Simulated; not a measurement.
Results of a calculation; reference values are marked as such.
All-electron atom: Ac I in [Rn] 6d1 7s2.

Code: a radial shooting solver on a logarithmic mesh with Libxc functionals. Model: non-relativistic Kohn-Sham, LDA (Slater exchange, Perdew-Wang correlation), spin-unpolarised, spherical densities, point nucleus; relativity is left out, which matters for an element this heavy.

Energy parts (eV):
total: -645357.77
kinetic: 645170.93
electron-nucleus: -1531619.91
Hartree: 252047.87
exchange-correlation: -10956.67

Orbitals (lengths in bohr, moments of r in powers of bohr):
| orbital | occ. | eigenvalue (eV) | <r^2> |
|---|---|---|---|
| 1s | 2 | -93691.81 | 0.0003862 |
| 2s | 2 | -16126.09 | 0.005946 |
| 2p | 6 | -15585.67 | 0.004368 |
| 3s | 2 | -4008.798 | 0.03605 |
| 3p | 6 | -3745.764 | 0.03294 |
| 3d | 10 | -3252.894 | 0.02501 |
| 4s | 2 | -983.9113 | 0.1646 |
| 4p | 6 | -864.2788 | 0.1659 |
| 4d | 10 | -641.3839 | 0.1666 |
| 4f | 14 | -334.1024 | 0.1623 |
| 5s | 2 | -209.8772 | 0.7188 |
| 5p | 6 | -165.0337 | 0.7936 |
| 5d | 10 | -87.6893 | 1.028 |
| 6s | 2 | -32.5675 | 3.599 |
| 6p | 6 | -20.2563 | 4.633 |
| 6d | 1 | -3.7490 | 11.71 |
| 7s | 2 | -3.4454 | 26.10 |
| 7p | 0 | -1.4794 | 43.18 |

The highest occupied level is 7s at -3.445 eV. Virial ratio -V/T = 2.00029. The density falls to 0.001 e/bohr^3 at r = 5.69 bohr. For comparison, the ionisation energy in NIST's Atomic Spectra Database is 5.380 eV (measured). In exact Kohn-Sham theory the highest level is minus the ionisation energy, but local and semilocal functionals leave it too shallow, through self-interaction and a potential that decays too fast; potentials with the right tail come closer. The electron density at the nucleus is 5.076e+05 e/bohr^3. Summed over all electrons, <r^2> = 121.2 bohr^2, which gives a Langevin (diamagnetic) susceptibility term of -96 x 10^-6 cm^3/mol.

Beside tabulated values, note that spin-unpolarised runs miss the spin-polarisation part of the exchange energy of open shells.

Timing: the run behind this needed 0.18 s on one thread (processor not recorded).
